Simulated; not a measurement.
Calculated with an electronic-structure code (gas phase, PBE0-D4/def2-TZVP geometries, no zero-point term in ΔE). CBS: MP2 limit from def2 TZ/QZ plus the TZ coupled-cluster correction, frozen cores. This one scheme is used for every species, atoms too. DFT in def2-TZVPP. HSE06 is defined as in plane-wave codes. No spin–orbit coupling; open shells (•) take unrestricted orbitals. Spin–orbit coupling would lower the free atoms: a little for B, C, O, S. Each species was taken in one conformer, which may not be the lowest.

Reaction (atomization): `CSC(=N)BO` → B• + 2 C• + 6 H• + N• + O• + S•

`CSC(=N)BO`:

Cartesian coordinates in Å:
```
C -0.593 -1.965 -0.310
S -1.297 -0.667 0.720
C -0.257 0.716 0.469
N -0.463 1.832 1.056
B 1.025 0.737 -0.491
O 1.669 1.906 -0.525
H 0.419 -2.219 0.001
H -1.237 -2.832 -0.157
H -0.609 -1.695 -1.364
H -1.274 1.845 1.673
H 1.426 -0.175 -1.147
H 1.191 2.516 0.073
```

**Question.** What is ΔE at CCSD(T)/CBS? (Estimate.)

**Answer.** Computed: +4700.1 kJ/mol.

**Question.** What do these levels give: revPBE-D4, B97M-V, PBE0-D4, r2SCANh-D4, HSE06-D4, CAM-B3LYP-D4, PBE, revPBE, BLYP, LC-ωPBE, CCSD(T)/def2-SVP, CCSD/CBS(def2)? (Estimate.)

**Answer.** Computed: revPBE-D4 4742.0, B97M-V 4733.4, PBE0-D4 4746.8, r2SCANh-D4 4697.7, HSE06-D4 4751.3, CAM-B3LYP-D4 4735.6, PBE 4846.6, revPBE 4657.2, BLYP 4690.4, LC-ωPBE 4696.2, CCSD(T)/def2-SVP 4441.5, CCSD/CBS(def2) 4608.4 kJ/mol.

Largest T1 diagnostic among the species: 0.015.

From PBE to PBE0 (25 % exact exchange), in def2-TZVPP and without D4, ΔE moves by −122.3 kJ/mol: exact exchange takes away binding that semilocal exchange gives to molecules. The D4 term adds +42.9 kJ/mol with B3LYP and +22.5 kJ/mol with PBE0; it sums over pairs of atoms, weighted by their polarisabilities, and B3LYP, whose exchange is more repulsive, gets the larger term. At CCSD(T), def2-SVP lies −258.6 kJ/mol from the extrapolated value and def2-TZVPP −133.8 kJ/mol: correlation converges slowly with the basis, and small sets miss more of it in the bonded molecule than in its fragments.

B3LYP here is the variant with VWN-RPA as its local correlation; programs differ in this.

For atomizations the MP2-based limit and the directly extrapolated one differ by several kJ/mol either way, and by 10 to 25 for some Ge, Se and Sn compounds, so smaller differences from it don't rank the levels.

Wall-clock times of runs on species here (12 atoms): revPBE-D4/def2-TZVPP single point, 2.2 s; PBE0-D4/def2-TZVPP single point, 3.2 s; B3LYP-D4/def2-TZVPP single point, 4.7 s; CCSD(T)/def2-SVP single point, 6 s; PBE0-D4/def2-TZVP relaxation, 29 s; PBE0-D4/def2-TZVP vibrational analysis, 3.8 min. They ran on 4 threads of Intel Xeon Platinum 8375C. The hosts were shared, so the times are rough. The program was a development build.
